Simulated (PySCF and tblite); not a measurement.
Results of a calculation; reference values are marked as such.
System: C₅H₆F₃O₂ (charge +1), numbered as in [CH3:1][O+:2]1[C:3]([F:4])=[CH:5][C@H:6]1[O:7][CH:8]([F:9])[F:10].

Motion: pyramidal inversion at O2. GFN2-xTB gives an electronic barrier of 6.9 kcal/mol and a reaction energy of 0.3 kcal/mol.

The ion is treated without a counter-ion.

**Question.** What does PBE0/pcSseg-1 + D3(BJ) give on GFN2-xTB geometries?

**Answer.** A barrier of 4.8 kcal/mol, 2.2 below the tight-binding barrier (from unrounded values), a reaction energy of 0.3 kcal/mol and, with GFN2-xTB thermal terms, ΔG‡(298 K) = 3.6 kcal/mol and k = 1.3×10¹⁰ s⁻¹ (1 equivalent path).

Programs: tblite and PySCF.

The calculation behind this (16 atoms in its input) took 1.8 min (wall time) on one thread of Arm Neoverse V2, with a peak memory of 0.93 GiB. The host was shared with other jobs.
